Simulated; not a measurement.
Reactions of `BN([SiH3])CC`.

Calculated with an electronic-structure code (gas phase, PBE0-D4/def2-TZVP geometries, no zero-point term in ΔE). CBS: MP2 limit from def2 TZ/QZ plus the TZ coupled-cluster correction, frozen cores. This one scheme is used for every species. DFT in def2-TZVPP. B3LYP here is the variant with VWN-RPA as its local correlation; programs differ in this. def2 core potentials past Kr. For Br, Cd, Ga, Ge, Se outer-core shells are correlated without core-valence functions, which leaves a few kJ/mol of doubt a bond. Scalar relativity is left out up to krypton. Each species was taken in one conformer, which may not be the lowest.

```json
{"reaction": "`BN([SiH3])CC` + `[SiH3]O[SiH2][SiH3]` → `B[SiH]([SiH3])O[SiH3]` + `CCN[SiH3]`", "CCSD(T)/CBS(def2) (kJ/mol)": "166"}
{"reaction": "`BN([SiH3])CC` + `NCS` → `NCS[SiH3]` + `BNCC`", "CCSD(T)/CBS(def2) (kJ/mol)": "-20"}
{"reaction": "`BN([SiH3])CC` + `SBCl` → `CSBCl` + `BN(C)[SiH3]`", "CCSD(T)/CBS(def2) (kJ/mol)": "14"}
{"reaction": "`BN([SiH3])CC` + `CCO` → `CCOCC` + `BN[SiH3]`", "CCSD(T)/CBS(def2) (kJ/mol)": "?"}
{"reaction": "`BN([SiH3])CC` + `[OH][Ga]([Br])[Br]` → `[SiH3][O][Ga]([Br])[Br]` + `BNCC`", "CCSD(T)/CBS(def2) (kJ/mol)": "-64"}
{"reaction": "`BN([SiH3])CC` + `[NH2][Cd][SH]` → `C[S][Cd][NH2]` + `BN(C)[SiH3]`", "CCSD(T)/CBS(def2) (kJ/mol)": "?"}
{"reaction": "`BN([SiH3])CC` + `N[SiH2]S` → `[SiH3]N[SiH2]S` + `BNCC`", "CCSD(T)/CBS(def2) (kJ/mol)": "-24"}
{"reaction": "`BN([SiH3])CC` + `[OH][GeH]([OH])[OH]` → `[OH][GeH]([OH])[O][SiH3]` + `BNCC`", "CCSD(T)/CBS(def2) (kJ/mol)": "-66"}
{"reaction": "`BN([SiH3])CC` + `[OH][GaH2]` → `B[O][GaH2]` + `CCN[SiH3]`", "CCSD(T)/CBS(def2) (kJ/mol)": "15"}
{"reaction": "`BN([SiH3])CC` + `CC(O)[SeH]` → `B[Se]C(C)O` + `CCN[SiH3]`", "CCSD(T)/CBS(def2) (kJ/mol)": "?"}
```

(1) Fill in the missing values. (Estimate.)

Largest T1 diagnostic: 0.016, for `B[O][GaH2]`.

## Answers

(1) Computed: `BN([SiH3])CC` + `CCO` → `CCOCC` + `BN[SiH3]`: +5.4 kJ/mol; `BN([SiH3])CC` + `[NH2][Cd][SH]` → `C[S][Cd][NH2]` + `BN(C)[SiH3]`: +34.4 kJ/mol; `BN([SiH3])CC` + `CC(O)[SeH]` → `B[Se]C(C)O` + `CCN[SiH3]`: +34.0 kJ/mol.

Wall times of runs on species here (5 to 15 atoms): PBE0-D4/def2-TZVPP single point (25 runs), 1 to 12 s each on 2 to 4 threads; PBE0-D4/def2-TZVP relaxation (25 runs), 7 s to 4 min each on 2 to 4 threads, plus one NVIDIA H100 GPU for 2 of the runs; CCSD(T)/def2-TZVPP single point (25 runs), 4.4 s to 24 min each on 2 to 4 threads, plus one NVIDIA H100 GPU for 2 of the runs; PBE0-D4/def2-TZVP vibrational analysis (20 runs), 26 s to 7.2 min each on 2 to 4 threads, plus one NVIDIA H100 GPU for one of the runs. They ran on various AMD EPYC, Arm Neoverse and Intel Xeon processors (where recorded). Some hosts and some GPUs were shared, so the times are rough. The program was a development build.
